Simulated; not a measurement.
Correlation energies from several functionals, in hartree. Species: Cn [Rn] 5f14 6d10 7s2; Ta45+ [Ar] 3d10; Ne3+ [He] 2s2 2p3. Method: non-relativistic Kohn-Sham, exchange-only PBE, spin-polarised, spherical densities, point nucleus; computed with a radial shooting solver on a logarithmic mesh with Libxc functionals. Every spin shell is full or empty, so the densities are truly spherical. Functionals are evaluated on that one density, not self-consistently.

functional       Cn    Ta45+      Ne3+
PW92        -12.201  -3.5938  -0.50989
Wigner      -6.0855  -1.5601  -0.28104
Chachiyo    -12.082  -3.5724  -0.49320
PBE         -7.4168  -1.6553  -0.19862
PBEsol      -8.2388  -1.9050  -0.24065
LYP         -6.2556  -1.5643  -0.22688
P86         -8.2911  -2.1743  -0.22182
PW91        -7.9212  -1.8840  -0.22477
AM05        -11.578  -3.3444  -0.45597
OP (B88)    -6.1719  -1.5778  -0.22945
TPSS        -7.4120  -1.6590  -0.20413
SCAN        -7.4727  -1.6409  -0.20103
B95         -9.2825  -2.3710  -0.23373
Tao-Mo      -7.2883  -1.5976  -0.17212

Cost: 3 timed runs behind this took 0.14 to 0.52 s of wall time each, on one thread (processor not recorded).
